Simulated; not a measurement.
Gas-phase electronic energies from the program, PBE0-D4/def2-TZVP geometries. CCSD(T)/CBS adds triple-zeta CCSD(T) − MP2 to the extrapolated MP2 energy (def2 sets, frozen cores). This one scheme is used for every species. Functionals use def2-TZVPP. Each species was taken in one conformer, which may not be the lowest.

Consider the formal exchange of groups at a B–O bond: `BOBF` + `C=C1C[SiH2]1` → `B[SiH]1CC1=C` + `OBF`.

```json
{"level": "B2PLYP", "ΔE (kcal/mol)": "28.9"}
{"level": "r2SCAN", "ΔE (kcal/mol)": "25.6"}
{"level": "SCS-MP2/def2-TZVPP", "ΔE (kcal/mol)": "30.2"}
{"level": "HF/CBS(def2)", "ΔE (kcal/mol)": "35.8"}
```

Problem. What does CCSD(T)/CBS give? (An estimate is asked.)

Solution. The calculation gave: +28.1 kcal/mol. The listed levels differ from it by 0.8, -2.5, 2.1, 7.7 kcal/mol.

Largest T1 diagnostic among the species: 0.016.

In def2-TZVPP, CCSD(T) changes the Hartree–Fock value by −7.4 kcal/mol (the triples alone add −1.2 kcal/mol) and MP2 changes it by −6.5 kcal/mol. From PBE to PBE0 (25 % exact exchange), in def2-TZVPP and without D4, ΔE moves by +2.7 kcal/mol.

CCSD(T)/CBS has its own doubt, a few kJ/mol and more with outer-core shells, so smaller differences from it don't rank the levels.

Wall-clock times of runs on species here (5 to 12 atoms): PBE0-D4/def2-TZVPP single point (4 runs), 1.6 to 2.9 s each on 2 to 4 threads; PBE0-D4/def2-TZVP vibrational analysis (3 runs), 33 s to 2.2 min each on 2 threads. They ran on Arm Neoverse V1 or Arm Neoverse V2 (where recorded). Some hosts were shared with other jobs. The program was a development build.
